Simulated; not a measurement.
Input:

Input:
```yaml
crystal:
  periodic: [false, false, false]
  atoms:
    - {symbol: Hf, position_ang: [-0.02103507, -0.00268244, 0.01284266]}
    - {symbol: H, position_ang: [1.02260742, -1.50638619, -0.36253364]}
    - {symbol: H, position_ang: [0.49191731, 1.69952183, -0.56213776]}
basis:
  gaussian:
    orbitals: def2-TZVPD
hamiltonian:
  xc: {name: BLYP}
magnetization: {spin_polarized: true, initial_magnetization: 2}
output: {forces: true}
```

What final total energy does it print?

-49.04552 Eh (BLYP/def2-TZVPD). The basis has 61 functions.

This is an excited triplet: at this geometry the singlet lies 0.35 eV lower at CCSD(T)/CBS(def2-TZVPPD,def2-QZVPPD).
